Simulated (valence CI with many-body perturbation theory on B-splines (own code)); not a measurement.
The numbers below are computed, except where a source is named.
Sensitivity of CI+MBPT for Te45+

Level of theory: valence CI with perturbative core correlation (CI+MBPT): five valence electrons over a frozen Dirac-Fock core [He], a basis of 6 s, 6 p, 5 d, 3 f, 1 g functions for each j, with the one-electron correlation potential Σ1 (screened to all orders), the two-electron term Σ2, the three-electron term Σ3, Breit, model QED; selected single and double excitations, second order for the rest, scaled by the run's own slope (own B-spline code, finite nucleus).

The last digits are not significant, and no measured levels were compared; by estimate large intervals hold to a few tenths of a per cent, small ones and those within an open d or f shell to about a per cent. Among the levels kept, up to 1900 cm⁻¹ of a level comes from second order outside the variational space, and about a tenth of that is noise between levels of different J, which matters for small intervals.

The reference run has the lowest level (2s^2 2p1/2^2 2p3/2) J=3/2 and an ionisation energy of 7713.87 eV. Its largest variational space holds 10000 state functions.

Levels are named by their leading jj configuration (3d3/2^4 stands for four electrons in 3d with j = 3/2), which in mixed levels can hold well under half, so a name can repeat and another be missing. Letters in brackets count levels of one name in rising energy.

Changed runs:
A. correlating orbitals by l 3 3 3 2 1 → 4 1 3 2 3; shift of the energy in Σ1 (hartree) 0 → -20.833
B. logarithmic knot step 0.27 → 0.33; factor on the speed of light 1 → 10; QED terms on → off
C. highest l with Σ1, explicit Σ2 and valence Breit (higher l get mean screening factors) 3 → 0
D. cutoff of virtual states (hartree) 5408 → 138.89 (bad on purpose)

Excitation energies of the reference run in cm⁻¹, and shifts in cm⁻¹:

```
                       Level  Reference        A       C      D
  (2s^2 2p1/2 2p3/2^2) J=3/2    2180660      -42  -10329  -2344
  (2s^2 2p1/2 2p3/2^2) J=5/2    2337600     -137  +15814  -1562
  (2s^2 2p1/2 2p3/2^2) J=1/2    2574680     -140  -17473  -1159
  (2s 2p1/2^2 2p3/2^2) J=5/2    3849680     -428   -1963  +1545
  (2s 2p1/2^2 2p3/2^2) J=1/2    4374540     -416  -27915  +2967
  (2s 2p1/2^2 2p3/2^2) J=3/2    4387050     -366   -9542  +2979
        (2s^2 2p3/2^3) J=3/2    4764440     -224  -17265  -3451
(2s 2p1/2 2p3/2^3) J=3/2 [a]    6190830     -447  -25899   -142
    (2s 2p1/2 2p3/2^3) J=5/2    6442820     -515    -461   +717
    (2s 2p1/2 2p3/2^3) J=1/2    6719320     -413  -26070   +884
(2s 2p1/2 2p3/2^3) J=3/2 [b]    6811500     -426   -9921  +1537
     (2p1/2^2 2p3/2^3) J=3/2    8657830    -1063  -17408  +5726
      Ionisation energy (eV)    7713.87  -0.0048   +2.08  -1.54
```

Run B ends with another lowest level, (2s^2 2p1/2 2p3/2^2) J=3/2, and an ionisation energy of 7701.24 eV.

Timing: 5 timed runs behind this took 9 to 16 s of wall time each (median 10 s), on one thread of AMD EPYC 9R45 (Zen 5). The hosts were shared with other jobs.
